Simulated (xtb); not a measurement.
Relaxation of [neopentasilane]+ (intended: bonds 12 H–Si, 4 Si–Si; all coordinates scaled by 0.88). Method: GFN2-xTB as run in xtb 6.7.1.

```bash
xtb start.xyz --gfn 2 --chrg 1 --uhf 1 --ohess vtight --cycles 600 --iterations 500
```

```xyz
17

Si     0.168323    -1.629337    -1.255567
Si     0.000000     0.000000     0.000000
Si    -1.984270     0.290950     0.487310
Si     1.087911    -0.341796     1.720242
Si     0.728006     1.680118    -0.952054
H     -0.271542    -2.714636    -0.716105
H      1.389115    -1.863863    -1.597450
H     -0.491994    -1.476680    -2.352227
H     -2.156051     1.298651     1.272933
H     -2.498837    -0.727777     1.087072
H     -2.719069     0.510211    -0.549033
H      0.679531    -1.382109     2.362971
H      2.340409    -0.532166     1.481446
H      1.023004     0.644197     2.548350
H      1.968134     1.560207    -1.283572
H      0.087079     1.947808    -2.038046
H      0.650420     2.735975    -0.216255
```

Output:

```
   -------------------------------------------------
          |                Calculation Setup                |
           -------------------------------------------------

          program call               : xtb start.xyz --gfn 2 --chrg 1 --uhf 1 --ohess vtight --cycles 600 --iterations 500
          coordinate file            : start.xyz


           -------------------------------------------------
          |                 G F N 2 - x T B                 |
           -------------------------------------------------

        Reference                      10.1021/acs.jctc.8b01176
      * Hamiltonian:
        H0-scaling (s, p, d)           1.850000    2.230000    2.230000
        zeta-weighting                 0.500000
      * Dispersion:
        s8                             2.700000
        a1                             0.520000
        a2                             5.000000
        s9                             5.000000
      * Repulsion:
        kExp                           1.500000    1.000000
        rExp                           1.000000
      * Coulomb:
        alpha                          2.000000
        third order                    shell-resolved
        anisotropic                    true
        a3                             3.000000
        a5                             4.000000
        cn-shift                       1.200000
        cn-exp                         4.000000
        max-rad                        5.000000


          ...................................................
          :                      SETUP                      :
          :.................................................:
          :  # basis functions                  62          :
          :  # atomic orbitals                  57          :
          :  # shells                           27          :
          :  # electrons                        31          :
          :  max. iterations                   500          :
          :  Hamiltonian                  GFN2-xTB          :
          :  restarted?                      false          :
          :  GBSA solvation                  false          :
          :  PC potential                    false          :
          :  electronic temp.          300.0000000     K    :
          :  accuracy                    1.0000000          :
          :  -> integral cutoff          0.2500000E+02      :
          :  -> integral neglect         0.1000000E-07      :
          :  -> SCF convergence          0.1000000E-05 Eh   :
          :  -> wf. convergence          0.1000000E-03 e    :
          :  Broyden damping             0.4000000          :
          :  net charge                          1          :
          :  unpaired electrons                  1          :
          ...................................................

 iter      E             dE          RMSdq      gap      omega  full diag
   1    -14.3759032 -0.143759E+02  0.502E+00    4.97       0.0  T
   2    -14.5329683 -0.157065E+00  0.439E+00    4.42       1.0  T
   3    -14.5516131 -0.186447E-01  0.244E+00    4.48       1.0  T
   4    -14.5338836  0.177295E-01  0.199E+00    4.32       1.0  T
   5    -14.5538411 -0.199576E-01  0.250E-01    4.41       1.0  T
   6    -14.5533942  0.446899E-03  0.418E-01    4.39       1.0  T
   7    -14.5538497 -0.455497E-03  0.637E-02    4.40       1.0  T
   8    -14.5539200 -0.702590E-04  0.383E-02    4.40       1.0  T
   9    -14.5539238 -0.376825E-05  0.982E-03    4.40       2.5  T
  10    -14.5539239 -0.143515E-06  0.276E-03    4.40       8.8  T
  11    -14.5539239 -0.429788E-08  0.976E-04    4.40      24.8  T
  12    -14.5539239 -0.421599E-09  0.953E-04    4.40      25.5  T

   *** convergence criteria satisfied after 12 iterations ***

         #    Occupation            Energy/Eh            Energy/eV
      -------------------------------------------------------------
         1        2.0000           -1.0616990             -28.8903
       ...           ...                  ...                  ...
        10        2.0000           -0.6113231             -16.6349
        11        2.0000           -0.6082103             -16.5502
        12        2.0000           -0.6082063             -16.5501
        13        2.0000           -0.6082012             -16.5500
        14        1.6676           -0.5484947             -14.9253
        15        1.6666           -0.5484904             -14.9252
        16        1.6657           -0.5484865             -14.9251 (HOMO)
        17                         -0.3867410             -10.5238 (LUMO)
        18                         -0.3867389             -10.5237
        19                         -0.3867369             -10.5236
        20                         -0.3849309             -10.4745
        21                         -0.3849142             -10.4740
       ...                                ...                  ...
[...]
     4  14 Si      13   1 H                                       1.4615411
     4  14 Si      14   1 H                                       1.4615432
     5  14 Si      15   1 H                                       1.4615531
     5  14 Si      16   1 H                                       1.4557331
     5  14 Si      17   1 H                                       1.4615591 (max)

 * 1 distinct bonds (by element types)

   Z      Z             #   av. dist./Å        max./Å        min./Å
   1 H   14 Si         12     1.4596088     1.4615591     1.4557233
Refinement of some symmetry elements was terminated before convergence was reached.
Some symmetry elements may remain unidentified.
Molecule has the following symmetry elements: 3*(C2) (S4) 2*(sigma)
It seems to be the D2d point group

           -------------------------------------------------
          |               Frequency Printout                |
           -------------------------------------------------
 projected vibrational frequencies (cm⁻¹)
eigval :       -0.00     0.00     0.00     0.00     0.00     0.00
eigval :      -58.08   -57.40   -16.03    23.81    33.33    34.07
eigval :       59.52    68.03    81.62   248.07   280.26   280.46
eigval :      300.44   310.49   310.94   359.66   373.04   373.78
eigval :      375.26   386.48   410.69   645.85   646.47   700.47
eigval :      745.38   753.53   754.79   755.02   755.82   769.46
eigval :      769.48   774.67   782.33  2262.91  2262.97  2272.47
eigval :     2274.16  2277.05  2277.11  2281.31  2281.42  2328.84
eigval :     2329.46  2329.54  2330.70
 reduced masses (amu)
   1: 25.57   2: 25.93   3: 25.13   4: 24.17   5: 24.18   6: 24.34   7: 22.52   8: 22.43
   9:  1.49  10:  1.03  11:  3.83  12:  3.95  13: 23.32  14: 23.69  15: 22.74  16: 25.80
  17: 24.28  18: 24.25  19: 19.96  20:  5.28  21:  5.35  22:  3.61  23:  3.14  24:  3.08
  25:  2.62  26:  3.21  27: 12.39  28:  2.98  29:  2.98  30:  2.74  31:  1.97  32:  2.04
  33:  2.00  34:  2.00  35:  2.47  36:  2.05  37:  2.05  38:  2.58  39:  2.09  40:  1.49
  41:  1.49  42:  2.14  43:  1.48  44:  2.15  45:  1.36  46:  2.15  47:  2.15  48:  1.96
  49:  1.94  50:  1.94  51:  2.10
 IR intensities (km·mol⁻¹)
   1:  5.20   2:  6.51   3:  4.02   4:  0.88   5:  0.92   6:  1.49   7: 51.77   8: 49.11
   9:  0.01  10:  0.02  11:  1.52  12:  1.03  13:  0.02  14:  0.00  15:  1.85  16:  0.01
  17:381.32  18:377.84  19:  0.76  20: 32.58  21: 34.83  22:  0.22  23: 82.23  24: 70.43
  25:  0.09  26:  0.03  27: 44.55  28:******  29:******  30:626.12  31:  0.03  32:  0.03
  33: 38.30  34: 38.49  35:  0.32  36:286.60  37:285.08  38:  0.02  39:563.13  40:  6.17
  41:  5.13  42:  0.18  43:  0.07  44:  3.09  45:138.71  46:247.97  47:244.81  48:  0.23
  49:277.93  50:279.80  51:355.97
 Raman intensities (Ä⁴*amu⁻¹)
   1:  0.00   2:  0.00   3:  0.00   4:  0.00   5:  0.00   6:  0.00   7:  0.00   8:  0.00
   9:  0.00  10:  0.00  11:  0.00  12:  0.00  13:  0.00  14:  0.00  15:  0.00  16:  0.00
  17:  0.00  18:  0.00  19:  0.00  20:  0.00  21:  0.00  22:  0.00  23:  0.00  24:  0.00
  25:  0.00  26:  0.00  27:  0.00  28:  0.00  29:  0.00  30:  0.00  31:  0.00  32:  0.00
  33:  0.00  34:  0.00  35:  0.00  36:  0.00  37:  0.00  38:  0.00  39:  0.00  40:  0.00
  41:  0.00  42:  0.00  43:  0.00  44:  0.00  45:  0.00  46:  0.00  47:  0.00  48:  0.00
  49:  0.00  50:  0.00  51:  0.00
 output can be read by thermo (or use thermo option).
 writing <g98.out> molden fake output.
 recommended (thermochemical) frequency scaling factor: 1.0
           -------------------------------------------------
          |             Thermodynamic Functions             |
           -------------------------------------------------

d2d symmetry found (for desy threshold:  0.10E+00) used in thermo
 inverting freq            3   16.032314111049040

          ...................................................
          :                      SETUP                      :
          :.................................................:
          :  # frequencies                          43      :
          :  # imaginary freq.                       2      :
          :  linear?                             false      :
          :  only rotor calc.                    false      :
          :  symmetry                              d2d      :
          :  rotational number                       4      :
          :  scaling factor                  1.0000000      :
          :  rotor cutoff                   50.0000000 cm⁻¹ :
          :  imag. cutoff                  -20.0000000 cm⁻¹ :
          :.................................................:

    mode    ω/cm⁻¹     T·S(HO)/kcal·mol⁻¹    T·S(FR)/kcal·mol⁻¹   T·S(vib)
   ------------------------------------------------------------------------
       1     16.03    -2.10892 (  1.05%)    -1.39290 ( 98.95%)    -1.40039
       2     23.81    -1.87486 (  4.89%)    -1.27598 ( 95.11%)    -1.30525
       3     33.33    -1.67587 ( 16.48%)    -1.17645 ( 83.52%)    -1.25876
       4     34.07    -1.66284 ( 17.73%)    -1.16992 ( 82.27%)    -1.25733
       5     59.52    -1.33359 ( 66.76%)    -1.00473 ( 33.24%)    -1.22429
       6     68.03    -1.25504 ( 77.42%)    -0.96517 ( 22.58%)    -1.18958
       7     81.62    -1.14832 ( 87.66%)    -0.91125 ( 12.34%)    -1.11905
       8    248.07    -0.52004 ( 99.84%)    -0.58202 (  0.16%)    -0.52014
       9    280.26    -0.45679 ( 99.90%)    -0.54589 (  0.10%)    -0.45688
      10    280.46    -0.45642 ( 99.90%)    -0.54567 (  0.10%)    -0.45651
   ------------------------------------------------------------------------

   temp. (K)  partition function   enthalpy   heat capacity  entropy
                                   cal/mol     cal/K/mol   cal/K/mol   J/K/mol
 298.15  VIB  0.556E+07             7349.121     38.031     47.785
         ROT  0.226E+06              888.752      2.981     27.477
         INT  0.125E+13             8237.873     41.012     75.262
         TR   0.182E+28             1481.254      4.968     40.958
         TOT                        9719.1272    45.9805   116.2199   486.2640

       T/K    H(0)-H(T)+PV         H(T)/Eh          T*S/Eh         G(T)/Eh
   ------------------------------------------------------------------------
    298.15    0.154884E-01    0.108181E+00    0.552198E-01    0.529608E-01
   ------------------------------------------------------------------------

         :::::::::::::::::::::::::::::::::::::::::::::::::::::
         ::                  THERMODYNAMIC                  ::
         :::::::::::::::::::::::::::::::::::::::::::::::::::::
         :: total free energy         -14.230397474160 Eh   ::
         ::.................................................::
         :: total energy              -14.283358288650 Eh   ::
         :: zero point energy           0.092692217221 Eh   ::
         :: G(RRHO) w/o ZPVE           -0.039731402732 Eh   ::
         :: G(RRHO) contrib.            0.052960814490 Eh   ::
         :::::::::::::::::::::::::::::::::::::::::::::::::::::
imag cut-off (cm-1) :    5.00
 found            3  significant imaginary frequencies
 writing imag mode distorted coords to xtbhess.xyz
 for further optimization.

optimized geometry written to: xtbopt.xyz


           -------------------------------------------------
          | TOTAL ENERGY              -14.283358288650 Eh   |
          | TOTAL ENTHALPY            -14.175177656401 Eh   |
          | TOTAL FREE ENERGY         -14.230397474160 Eh   |
          | GRADIENT NORM               0.002045732481 Eh/α |
          | HOMO-LUMO GAP               3.111483243894 eV   |
           -------------------------------------------------
########################################################################
[WARNING] Runtime exception occurred
-1- hessian_numhess: Hessian on incompletely optimized geometry!
########################################################################
```

xtb reports convergence, but the final gradient norm is 0.0020 Eh/bohr, too large for a stationary point.
